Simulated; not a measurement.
Reactions of CH3F3OSn, SMILES `C[O][Sn]([F])([F])[F]`.

Calculated with an electronic-structure code (gas phase, PBE0-D4/def2-TZVP geometries, no zero-point term in ΔE). CBS: MP2 limit from def2 TZ/QZ plus the TZ coupled-cluster correction, frozen cores. This one scheme is used for every species. DFT in def2-TZVPP. B3LYP here is the variant with VWN-RPA as its local correlation; programs differ in this. def2 core potentials past Kr. For Br, Ge, Sn, Zr outer-core shells are correlated without core-valence functions, which leaves a few kJ/mol of doubt a bond. Scalar relativity is left out up to krypton. Each species was taken in one conformer, which may not be the lowest.

```csv
reaction,r2SCAN-D4 (kcal/mol),HF/CBS(def2) (kcal/mol),B2PLYP (kcal/mol),B3LYP-D4 (kcal/mol)
`C[O][Sn]([F])([F])[F]` + CH₃SH → `C[S][Sn]([F])([F])[F]` + CH₃OH,-13.1,-10.4,-11.9,-13.4
`C[O][Sn]([F])([F])[F]` + `C#C` → `C#[C][Sn]([F])([F])[F]` + CH₃OH,1.3,-0.7,0.5,1.2
`C[O][Sn]([F])([F])[F]` + H₂ → `[F][SnH]([F])[F]` + CH₃OH,-2.5,-7.5,-3.7,-3.5
`C[O][Sn]([F])([F])[F]` + `OCBF` → `COCBF` + `[OH][Sn]([F])([F])[F]`,-2.8,-2.8,-2.8,-2.3
`C[O][Sn]([F])([F])[F]` + `[GeH3][C]1=N[SiH2]1` → `C[O][Sn]([F])([F])[GeH3]` + `FC1=N[SiH2]1`,2.1,4.6,3.4,1.2
`C[O][Sn]([F])([F])[F]` + `[OH][Zr]([F])([F])[Br]` → `C[O][Zr]([F])([F])[Br]` + `[OH][Sn]([F])([F])[F]`,-4.1,-4.1,-4.7,-4.1
```

(1) Give the CCSD(T)/CBS values in the same order. (Best estimate.)

Largest T1 diagnostic: 0.016, for `FC1=N[SiH2]1`.

Answers

(1) The program gave: -12.4, 0.3, -2.1, -2.5, 5.7, -3.9 kcal/mol.

Wall-clock times of runs on species here (2 to 12 atoms): PBE0-D4/def2-TZVPP single point (16 runs), 0.05 to 10 s each on 2 to 4 threads, plus one NVIDIA H100 GPU for one of the runs; PBE0-D4/def2-TZVP vibrational analysis (14 runs), 0.15 s to 3.5 min each on 2 to 4 threads, plus one NVIDIA H100 GPU for 2 of the runs. They ran on various AMD EPYC, Arm Neoverse and Intel Xeon processors (where recorded). Some hosts and some GPUs were shared, and the program was a development build.
